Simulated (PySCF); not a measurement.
NQR parameters of SMILES [SiH3]CBI, CH6BISi

Geometry:
```json
{"atom": "Si1", "x (Å)": "-1.358", "y (Å)": "0.347", "z (Å)": "0.116"}
{"atom": "C2", "x (Å)": "0.185", "y (Å)": "-0.356", "z (Å)": "-0.750"}
{"atom": "B3", "x (Å)": "1.364", "y (Å)": "-0.296", "z (Å)": "0.234"}
{"atom": "I4", "x (Å)": "2.639", "y (Å)": "1.412", "z (Å)": "0.332"}
{"atom": "H5", "x (Å)": "-1.627", "y (Å)": "-0.396", "z (Å)": "1.383"}
{"atom": "H6", "x (Å)": "-1.161", "y (Å)": "1.793", "z (Å)": "0.426"}
{"atom": "H7", "x (Å)": "-2.530", "y (Å)": "0.193", "z (Å)": "-0.798"}
{"atom": "H8", "x (Å)": "-0.077", "y (Å)": "-1.395", "z (Å)": "-1.011"}
{"atom": "H9", "x (Å)": "0.320", "y (Å)": "0.248", "z (Å)": "-1.661"}
{"atom": "H10", "x (Å)": "1.601", "y (Å)": "-1.154", "z (Å)": "1.047"}
```

[PySCF integrals, density fitting: field gradients with picture change; PBE0/pcJ-1 (dyall-v2z on I, pcJ-1 with s functions decontracted on Si), spin–orbit X2C-1e with SNSO screening, no solvent, finite nuclei, PBE0-D3(BJ)/def2-SVP geometry]

Quadrupole moments (barn): 127I -0.696, 11B 0.04059.

**Question.** Give Vzz, the asymmetry η and eQq/h.

**Answer.** 
```json
{"nucleus": "127I", "atoms": "I4", "Vzz (au)": "6.373", "η": "0.66", "eQq/h (MHz)": "-1042.3"}
{"nucleus": "11B", "atoms": "B3", "Vzz (au)": "0.435", "η": "0.73", "eQq/h (MHz)": "4.15"}
```

**Question.** What do the heavy atoms' gradients become without picture change, and without relativity?

**Answer.** 
```
atoms  with picture change  without  non-relativistic
   I4                6.373    6.910             5.328
```

Vzz in au. Without picture change the untransformed operator acts on decoupled orbitals, whose amplitude near the nucleus is too large.

Cost: of two timed runs behind this (inputs of 10 atoms), the shorter took 45 s of wall time and the longer 2.6 min, on one thread of Intel Xeon Platinum 8488C. The hosts were shared with other jobs.
